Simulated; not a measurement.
Relaxation of Bi(CH3)2 (start shape: linear). Method: PBE0-D3(BJ)/def2-TZVP with def2 ECPs, unrestricted.

Input:
```yaml
crystal:
  periodic: [false, false, false]
  atoms:
    - { symbol: Bi, position_ang: [0.0, 0.0, 0.0] }
    - { symbol: C, position_ang: [0.0, 0.0, 2.1937] }
    - { symbol: H, position_ang: [-1.0275, 0.0, 2.5576] }
    - { symbol: H, position_ang: [0.5137, -0.8898, 2.5576] }
    - { symbol: H, position_ang: [0.5137, 0.8898, 2.5576] }
    - { symbol: C, position_ang: [0.0, 0.0, -2.1937] }
    - { symbol: H, position_ang: [1.0275, 0.0, -2.5576] }
    - { symbol: H, position_ang: [-0.5137, -0.8898, -2.5576] }
    - { symbol: H, position_ang: [-0.5137, 0.8898, -2.5576] }
basis:
  gaussian: { orbitals: def2-TZVP }
hamiltonian:
  xc: pbe0
  dispersion: d3bj
magnetization:
  spin_polarized: true
  initial_magnetization: 1
relax:
  f_tol: 0.004
  max_steps: 150
  escape_saddle: false
```

Output:

```
[...]
integrals: 0.06 GiB planned
1029 factors; their error is unknown
mean field: 0.73 GiB planned
mean field evaluation 1: about -7990.6534 eV, gradient 5.5e1 eV
mean field evaluation 2: about -7974.6223 eV, gradient 7.1e1 eV
mean field evaluation 4: about -8006.8311 eV, gradient 3.3e0 eV
mean field evaluation 8: about -8006.8870 eV, gradient 4.3e-2 eV
mean field evaluation 16: about -8006.9495 eV, gradient 1.5e-4 eV
mean field evaluation 32: about -8006.7702 eV, gradient 1.1e-3 eV
mean field evaluation 64: about -8006.7703 eV, gradient 2.2e-10 eV
mean field evaluation 96: about -8006.7703 eV, gradient 8.4e-6 eV
mean field -8006.94953452 eV, -294.2499680883 hartree, gradient 1.8e-5 eV, S^2 1.772267; 6 other end points of the search recorded, 0 dependent functions left out
the calculation of the forces begins
reference -8006.94957100 eV, -294.2499694288 hartree; 21, 20 occupied and 127, 128 virtual orbitals, 1029 factors
relax step   1: F+E_penalty+E_count = -8007.08991175 eV  Δ(F+E_penalty+E_count) = +0.000e0 eV  max|allowed force component| = 3.279e0 eV/Å  Δτ_max = 0.0000 Å  (334 SCF iters, accepted)
these checks for a lower state are left out or cut short: starts, cluster_reference, orbital_swaps, neighbouring_geometries, increment
integrals: 0.06 GiB planned
1029 factors; their error is unknown
mean field: 0.72 GiB planned
mean field evaluation 128: about -8007.6819 eV, gradient 2.0e-5 eV
mean field -8007.68194789 eV, -294.2768837833 hartree, gradient 2.0e-5 eV, S^2 1.788115; 1 other end points of the search recorded, 0 dependent functions left out
the calculation of the forces begins
reference -8007.68198411 eV, -294.2768851141 hartree; 21, 20 occupied and 127, 128 virtual orbitals, 1029 factors
relax step   2: F+E_penalty+E_count = -8007.81946893 eV  Δ(F+E_penalty+E_count) = -7.296e-1 eV  max|allowed force component| = 9.217e-1 eV/Å  Δτ_max = 0.1946 Å  (170 SCF iters, accepted)
these checks for a lower state are left out or cut short: starts, cluster_reference, orbital_swaps, neighbouring_geometries, increment
integrals: 0.06 GiB planned
1029 factors; their error is unknown
mean field: 0.71 GiB planned
mean field evaluation 160: about -8007.7940 eV, gradient 1.5e-5 eV
mean field -8007.79396530 eV, -294.2810003469 hartree, gradient 1.5e-5 eV, S^2 1.803799; 1 other end points of the search recorded, 0 dependent functions left out
the calculation of the forces begins
reference -8007.79400144 eV, -294.2810016751 hartree; 21, 20 occupied and 127, 128 virtual orbitals, 1029 factors
relax step   3: F+E_penalty+E_count = -8007.92953982 eV  Δ(F+E_penalty+E_count) = -1.101e-1 eV  max|allowed force component| = 7.342e-2 eV/Å  Δτ_max = 0.1261 Å  (171 SCF iters, accepted)
these checks for a lower state are left out or cut short: starts, cluster_reference, orbital_swaps, neighbouring_geometries, increment
integrals: 0.06 GiB planned
1029 factors; their error is unknown
mean field: 0.71 GiB planned
mean field evaluation 192: about -8007.4925 eV, gradient 4.4e-2 eV
mean field -8007.79510196 eV, -294.2810421185 hartree, gradient 2.0e-5 eV, S^2 1.805746; 1 other end points of the search recorded, 0 dependent functions left out
the calculation of the forces begins
reference -8007.79513808 eV, -294.2810434460 hartree; 21, 20 occupied and 127, 128 virtual orbitals, 1029 factors
relax step   4: F+E_penalty+E_count = -8007.93047411 eV  Δ(F+E_penalty+E_count) = -9.343e-4 eV  max|allowed force component| = 5.416e-3 eV/Å  Δτ_max = 0.0134 Å  (229 SCF iters, accepted)
these checks for a lower state are left out or cut short: starts, cluster_reference, orbital_swaps, neighbouring_geometries, increment
integrals: 0.06 GiB planned
1029 factors; their error is unknown
mean field: 0.71 GiB planned
mean field evaluation 224: about -8007.4923 eV, gradient 7.6e-4 eV
mean field evaluation 256: about -8007.4923 eV, gradient 5.3e-9 eV
mean field -8007.79507436 eV, -294.2810411044 hartree, gradient 2.4e-5 eV, S^2 1.805865; 1 other end points of the search recorded, 0 dependent functions left out
the calculation of the forces begins
reference -8007.79511051 eV, -294.2810424326 hartree; 21, 20 occupied and 127, 128 virtual orbitals, 1029 factors
relax step   5: F+E_penalty+E_count = -8007.93046289 eV  Δ(F+E_penalty+E_count) = +1.122e-5 eV  max|allowed force component| = 5.341e-3 eV/Å  Δτ_max = 0.0026 Å  (224 SCF iters, rejected (line search))
these checks for a lower state are left out or cut short: starts, cluster_reference, orbital_swaps, neighbouring_geometries, increment
integrals: 0.06 GiB planned
1029 factors; their error is unknown
mean field: 0.71 GiB planned
mean field -8007.79509986 eV, -294.2810420413 hartree, gradient 1.4e-5 eV, S^2 1.805795; 1 other end points of the search recorded, 0 dependent functions left out
the calculation of the forces begins
reference -8007.79513599 eV, -294.2810433690 hartree; 21, 20 occupied and 127, 128 virtual orbitals, 1029 factors
relax step   6: F+E_penalty+E_count = -8007.93048239 eV  Δ(F+E_penalty+E_count) = -8.277e-6 eV  max|allowed force component| = 9.283e-5 eV/Å  Δτ_max = 0.0010 Å  (68 SCF iters, accepted)
integrals: 0.06 GiB planned
1029 factors; their error is unknown
mean field: 0.71 GiB planned
mean field evaluation 288: about -8007.7951 eV, gradient 1.0e-2 eV
mean field evaluation 320: about -8007.7951 eV, gradient 3.5e-3 eV
mean field evaluation 352: about -8007.6392 eV, gradient 3.2e0 eV
mean field -8007.79509986 eV, -294.2810420413 hartree, gradient 1.4e-5 eV, S^2 1.805795; 7 other end points of the search recorded, 0 dependent functions left out
the calculation of the forces begins
reference -8007.79513599 eV, -294.2810433690 hartree; 21, 20 occupied and 127, 128 virtual orbitals, 1029 factors
Total energy: -8007.93051851 eV, -294.2860185852 hartree
Atom 0 at    -0.000000     0.000000    -0.000000 Å, force    -0.000000    -0.000000    -0.000000 eV/Å
Atom 1 at    -0.000013    -0.000000     2.527898 Å, force     0.000037     0.000000    -0.000004 eV/Å
Atom 2 at    -1.053282     0.000000     2.790955 Å, force    -0.000089    -0.000000    -0.000004 eV/Å
Atom 3 at     0.526604    -0.912150     2.791027 Å, force     0.000011    -0.000020    -0.000093 eV/Å
Atom 4 at     0.526604     0.912150     2.791027 Å, force     0.000011     0.000020    -0.000093 eV/Å
Atom 5 at     0.000013    -0.000000    -2.527898 Å, force    -0.000037    -0.000000     0.000004 eV/Å
Atom 6 at     1.053282     0.000000    -2.790955 Å, force     0.000089     0.000000     0.000004 eV/Å
Atom 7 at    -0.526604    -0.912150    -2.791027 Å, force    -0.000011    -0.000020     0.000093 eV/Å
Atom 8 at    -0.526604     0.912150    -2.791027 Å, force    -0.000011     0.000020     0.000093 eV/Å
Dipole moment:     0.000000     0.000000    -0.000000 e Å
```

Vibrations at the relaxed geometry, end of the output:

```
Atom 0 at     0.000000     0.000000     0.000000 Å, force    -0.000000     0.000000     0.000000 eV/Å
Atom 1 at    -0.000013     0.000000     2.527898 Å, force     0.000033    -0.000000    -0.000003 eV/Å
Atom 2 at    -1.053282     0.000000     2.790955 Å, force    -0.000085     0.000000    -0.000004 eV/Å
Atom 3 at     0.526604    -0.912150     2.791027 Å, force     0.000011    -0.000020    -0.000093 eV/Å
Atom 4 at     0.526604     0.912150     2.791027 Å, force     0.000011     0.000020    -0.000093 eV/Å
Atom 5 at     0.000013     0.000000    -2.527898 Å, force    -0.000033     0.000000     0.000003 eV/Å
Atom 6 at     1.053282     0.000000    -2.790955 Å, force     0.000085    -0.000000     0.000004 eV/Å
Atom 7 at    -0.526604    -0.912150    -2.791027 Å, force    -0.000011    -0.000020     0.000093 eV/Å
Atom 8 at    -0.526604     0.912150    -2.791027 Å, force    -0.000011     0.000020     0.000093 eV/Å
Dipole moment:    -0.000000    -0.000000     0.000000 e Å
Vibrations: -217.29 -207.43 -207.42 -8.82 300.71 414.23 414.23 564.94 564.95 903.47 1004.34 1415.30 1415.31 1417.25 1417.25 3087.59 3087.89 3230.52 3230.57 3231.57 3231.62 cm⁻¹, zero-point energy 1.793538 eV
```

Outcome: the intended bonds are there, in a shape that is linear; saddle of order 3, 217i, 207i, 207i cm⁻¹ (smaller imaginary values count as noise). <S²> is 1.81 against 0.75 for a pure state, so the energy is that of a mixture of spin states. Spin–orbit coupling is left out, which matters for heavy atoms. The symmetry of the start probably held the run here. Following the imaginary modes down leads 53.8 kcal/mol lower, to a minimum (same bonds, bent, 92°; C2v). <S²> = 0.75. Bonds are judged by distance (1.2 times the sum of covalent radii, 1.32 for bridging hydrogen, 1.5 where pieces are held stiffly; atoms across a flat four-ring of two O, N, S or halogen bridges, and doubly bridged s-block atoms, are not joined).
